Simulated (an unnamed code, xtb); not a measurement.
One start, two levels: [Cl5Si2]+ (intended: bonds 5 Cl–Si, 1 Si–Si), every atom displaced at random, sigma 0.20 A.

```xyz
7

Cl     1.9236     1.1961    -1.9126
Si     0.3766     1.1511    -0.6845
Cl    -1.4921     2.1328    -1.3322
Si    -0.0426    -1.0704     0.5153
Cl     0.9634    -0.2285     2.4754
Cl    -2.2450    -0.5617     1.3348
Cl     0.5160    -2.6193    -0.3962
```
Charge +1, spin multiplicity 1.

With GFN2-xTB in xtb 6.7.1 the first stationary point (very flat minimum (lowest mode 2i cm⁻¹; its symmetry is not resolved)) lies 51.1 kcal/mol below the start; the intended bonds are there; point group C1.

**Question.** What does PBE0-D3(BJ)/def2-TZVP, restricted (unnamed code) give from the same start?

**Answer.** The same connectivity: the first stationary point (very flat minimum (lowest mode 1 cm⁻¹; its symmetry is not resolved)) lies 74.2 kcal/mol below the start; the intended bonds are there; point group C1.
Bond lengths (Å): Cl1–Si2 1.971, Si2–Cl3 1.970, Si2–Si4 2.382, Si4–Cl5 2.002, Si4–Cl6 1.995, Si4–Cl7 1.997; angles (°): Cl1–Si2–Cl3 115.8, Cl1–Si2–Si4 121.1, Cl3–Si2–Si4 123.2, Si2–Si4–Cl5 102.1, Si2–Si4–Cl6 105.6, Si2–Si4–Cl7 104.3, Cl5–Si4–Cl6 114.3, Cl5–Si4–Cl7 114.1, Cl6–Si4–Cl7 114.6.  Bonds are judged by distance (1.2 times the sum of covalent radii, 1.32 for bridging hydrogen, 1.5 where pieces are held stiffly; atoms across a flat four-ring of two O, N, S or halogen bridges, and doubly bridged s-block atoms, are not joined).
